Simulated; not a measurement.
Consider the substitution at a C–C bond: `[BH2][GaH][CH2]CF` + `N#CO` → `N#COCF` + `[BH2][GaH][CH3]`.

Computed with an electronic-structure code on PBE0-D4/def2-TZVP structures; ΔE is electronic, products minus reactants. CCSD(T)/CBS is the MP2 limit (def2-TZVPP, def2-QZVPP) plus CCSD(T) − MP2 in def2-TZVPP, frozen cores. This one scheme is used for every species. Functionals use def2-TZVPP. For Ga outer-core shells are correlated without core-valence functions, which leaves a few kJ/mol of doubt a bond. Scalar relativity is left out up to krypton. Each species was taken in one conformer, which may not be the lowest.

| level | ΔE (kcal/mol) |
| --- | --- |
| PBE0-D4 | 7.0 |
| B2PLYP | 6.1 |
| r2SCAN | 6.8 |
| HF/CBS(def2) | 2.9 |

**Question.** What does CCSD(T)/CBS give? (Best estimate.)

**Answer.** The program gave: +7.8 kcal/mol. The listed levels differ from it by -0.8, -1.7, -1.0, -4.9 kcal/mol.

Largest T1 diagnostic among the species: 0.014.

In def2-TZVPP, CCSD(T) changes the Hartree–Fock value by +4.1 kcal/mol (the triples alone add +0.3 kcal/mol) and MP2 changes it by +4.7 kcal/mol. The D4 term adds +1.2 kcal/mol with B3LYP and +0.6 kcal/mol with PBE0; it sums over pairs of atoms, weighted by their polarisabilities, and B3LYP, whose exchange is more repulsive, gets the larger term.

B3LYP here is the variant with VWN-RPA as its local correlation; programs differ in this.

CCSD(T)/CBS has its own doubt, a few kJ/mol and more with outer-core shells, so smaller differences from it don't rank the levels.

Wall times of runs on species here (4 to 12 atoms): PBE0-D4/def2-TZVPP single point (4 runs), 1.8 to 4.3 s each on 2 to 4 threads; PBE0-D4/def2-TZVP vibrational analysis (2 runs), 22 s to 1.7 min each on 2 threads. They ran on AMD EPYC 7R13 or Arm Neoverse V1. The hosts were shared with other jobs. The program was a development build.
